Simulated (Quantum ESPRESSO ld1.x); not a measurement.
U91+, configuration 1s1. Method: scalar-relativistic Kohn-Sham, LDA (Slater exchange, Perdew-Zunger correlation), spin-polarised, spherical densities, point nucleus; open shells are filled with parallel spins first; computed with ld1.x of Quantum ESPRESSO 7.5.

Normalised radial functions P(r) = r R(r), r in bohr:

```
   r/bohr * 1s down (the largest magnitude, 7.53, reaches the edge; | marks zero)
 0.001043 |                      *
 0.001254 |                         *
 0.001507 |                            *
 0.001826 |                               *
 0.002195 |                                   *
 0.002638 |                                      *
 0.003171 |                                          *
 0.003811 |                                              *
 0.004618 |                                                 *
 0.005551 |                                                   *
 0.006672 |                                                     *
  0.00802 |                                                      *
  0.00964 |                                                     *
  0.01159 |                                                   *
  0.01404 |                                               *
  0.01688 |                                         *
  0.02029 |                                   *
  0.02438 |                           *
  0.02931 |                   *
  0.03523 |             *
  0.04269 |       *
  0.05131 |   *
  0.06168 | *
  0.07414 |*
  0.08912 *
   0.1071 *
   0.1298 *
    0.156 *
   0.1875 *
```

1s down (empty): eigenvalue -130363 eV, 0 radial nodes, <r> = 0.0136 bohr, 90 % of the charge inside 0.0251 bohr.

Time and hardware: the run behind this took 0.58 s on one thread (processor not recorded).
